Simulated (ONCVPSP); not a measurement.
# Configuration tests for molybdenum (Mo) (ONCV)

* Element: Mo
* Generator: ONCVPSP 4.0.1
* Type: optimised norm-conserving Vanderbilt (ONCV)
* Functional: BLYP
* Relativity: scalar-relativistic
* Frozen core: [Ar] 3d10
* Valence charge: 14
* Reference configuration: 4s2 4p6 4d5 5s1
* Partial waves: 4s+5s: rc 1.90 bohr, ncon 3, nbas 7, qcut 7.6 1/bohr, 2 projectors; 4p: rc 1.75 bohr, ncon 4, nbas 8, qcut 6.2 1/bohr, 3 projectors, debl 2.4 Ha; 4d: rc 1.55 bohr, ncon 5, nbas 9, qcut 5.2 1/bohr, 1 projector
* Local potential: polynomial inside 1.00 bohr (lpopt 5, dvloc0 0 Ha)
* Core correction: Teter function, fcfact 5, rcfact 1.25

Energies are relative to the spin-unpolarised reference configuration 4s2 4p6 4d5 5s1; without spin polarisation the order of configurations can differ from experiment. Not all tests gave a result: 1 of 4 tests not solved or not reliable.

```
valence configuration  charge  ΔE all-electron (eV)  error AE − PS (meV)
      4s2 4p6 4d5 5s0      +1                 6.935                 -2.1
      4s2 4p6 4d4 5s0      +2                22.337                 -0.2
      4s2 4p6 4d3 5s0      +3                48.992                 +8.3
```

Note: no bound ghost flagged; GHOST(+) flagged for s at 94.6 eV.

Cost: the ONCVPSP run behind this took 5.4 s of wall time on one thread (processor not recorded).
